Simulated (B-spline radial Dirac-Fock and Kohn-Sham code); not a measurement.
# Kohn-Sham estimates against Dirac-Fock for the levels of At⁹⁺

System: astatine as At⁹⁺ in the configuration [Xe] 4f14 5d8.

The density-functional columns are spherical, spin-unpolarised Dirac-Kohn-Sham results without Breit or QED terms: −ε is minus the orbital energy of the initial state and ΔSCF the difference of two total energies. The reference in the last column comes from ΔSCF Dirac-Fock with Breit, self-energy and vacuum polarisation, finite nucleus, configuration average. All numbers are from a radial atomic solver, in eV; a selection of levels is shown. The Kohn-Sham columns are given as differences from the reference. For the 1s level of heavy atoms much of the gap between ΔSCF and the reference is the Breit and QED part, -558.7 eV here; for other levels the error of the functional can be larger.

| level | LDA −ε − DF | LDA ΔSCF − DF | Dirac-Fock |
| --- | --- | --- | --- |
| 1s | -133.7 | +549.9 | 95867.7 |
| 2s | -182.3 | -49.5 | 17635.2 |
| 2p1/2 | -121.0 | +50.4 | 16924.6 |
| 2p3/2 | -148.0 | -8.1 | 14354.5 |
| 3s | -107.3 | -64.3 | 4465.8 |
| 3p1/2 | -85.9 | -39.7 | 4147.3 |
| 3p3/2 | -86.2 | -45.0 | 3562.1 |
| 4s | -63.2 | -41.3 | 1190.2 |
| 4p1/2 | -54.0 | -32.1 | 1050.2 |
| 4p3/2 | -53.2 | -32.6 | 902.8 |
| 4f5/2 | -19.7 | +0.5 | 350.1 |
| 4f7/2 | -19.9 | 0.0 | 343.8 |
| 5s | -22.4 | -9.5 | 337.6 |
| 5p1/2 | -17.0 | -4.5 | 284.6 |
| 5p3/2 | -17.3 | -5.6 | 253.4 |
| 5d | -9.0 | +1.4 | 172.4 |

Values without a named source are computed, but for edge energies of neutral atoms, which are taken from tables.
